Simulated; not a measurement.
Values are calculated unless marked as measured or tabulated.
Bk XV, 83 electrons, occupied as [Hg] 5f2 6p1 (the NIST ground configuration). Level of theory: non-relativistic Kohn-Sham, LDA (Slater exchange, Perdew-Wang correlation), spin-unpolarised, spherical densities, point nucleus; relativity is left out, which matters for an element this heavy (a radial shooting solver on a logarithmic mesh with Libxc functionals).

Unscreened Slater integrals over Kohn-Sham orbitals (eV).

\begin{tabular}{lr}
integral & value \\ \hline
F0(6p,6p) & 18.086 \\
F2(6p,6p) & 9.9733 \\
F0(6p,6s) & 18.513 \\
G1(6p,6s) & 12.912 \\
F0(6p,5f) & 20.861 \\
F2(6p,5f) & 8.7826 \\
G2(6p,5f) & 3.6904 \\
G4(6p,5f) & 3.1531 \\
F0(6p,5d) & 21.556 \\
F2(6p,5d) & 7.9462 \\
G1(6p,5d) & 2.1120 \\
G3(6p,5d) & 2.1915 \\
F0(6s,6s) & 18.988 \\
F0(6s,5f) & 21.632 \\
G3(6s,5f) & 4.0080 \\
F0(6s,5d) & 22.401 \\
G2(6s,5d) & 2.6073 \\
F0(5f,5f) & 27.753 \\
F2(5f,5f) & 14.461 \\
F4(5f,5f) & 9.7450 \\
F6(5f,5f) & 7.2797 \\
F0(5f,5d) & 29.747 \\
F2(5f,5d) & 15.360 \\
F4(5f,5d) & 10.342 \\
G1(5f,5d) & 19.054 \\
G3(5f,5d) & 12.065 \\
G5(5f,5d) & 8.7277 \\
F0(5d,5d) & 32.337 \\
F2(5d,5d) & 17.227 \\
F4(5d,5d) & 11.838 \\
\end{tabular}

Derived for the open shells (J is the average intra-shell exchange parameter used in DFT+U). 5f: F4/F2 = 0.674, F6/F2 = 0.503, J = (286 F2 + 195 F4 + 250 F6)/6435 = 1.221 eV. 6p: J = F2/5 = 1.995 eV.

Time and hardware: the calculation behind this needed 0.15 s (wall time) on one thread (processor not recorded).
